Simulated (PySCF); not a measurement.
C2H4N2OSi, SMILES N#C/N=C/O[SiH3]. Heavy atoms are numbered as in [N:1]#[C:2]/[N:3]=[CH:4]/[O:5][SiH3:6]. Hydrogens are named by the atom that carries them.

Geometry: PBE-D3(BJ)/def2-SVP. The structure was generated by enumeration; whether it is a known compound was not checked. The values are those of a single conformer.

Method: PBE0/def2-TZVP (PySCF).

ESP charges are fitted to the potential on shells at 1.4 to 2.0 van der Waals radii. Atomic charges (e), one atom of each kind:

| atom | Löwdin | Mulliken | meta-Löwdin | ESP fit | IAO |
|---|---|---|---|---|---|
| N1 | 0.02 | -0.10 | -0.28 | -0.47 | -0.30 |
| C2 | -0.31 | -0.02 | 0.17 | 0.39 | 0.22 |
| N3 | 0.12 | -0.27 | -0.29 | -0.35 | -0.33 |
| C4 (CH) | -0.29 | 0.23 | 0.29 | 0.39 | 0.29 |
| O5 | 0.14 | -0.30 | -0.50 | -0.33 | -0.53 |
| Si6 (SiH3) | 0.26 | 0.29 | 0.69 | 0.36 | 0.82 |
| H on C4 | 0.14 | 0.15 | 0.14 | 0.10 | 0.17 |
| H on Si6 | -0.02 | 0.01 | -0.07 | -0.03 | -0.11 |

Computed Mayer and Wiberg (Löwdin basis) orders of the bonds:
```csv
bond,Mayer,Wiberg
N1–C2,2.98,3.25
C2–N3,1.22,1.65
N3–C4,1.61,2.02
C4–O5,1.26,1.85
O5–Si6,0.92,1.23
```
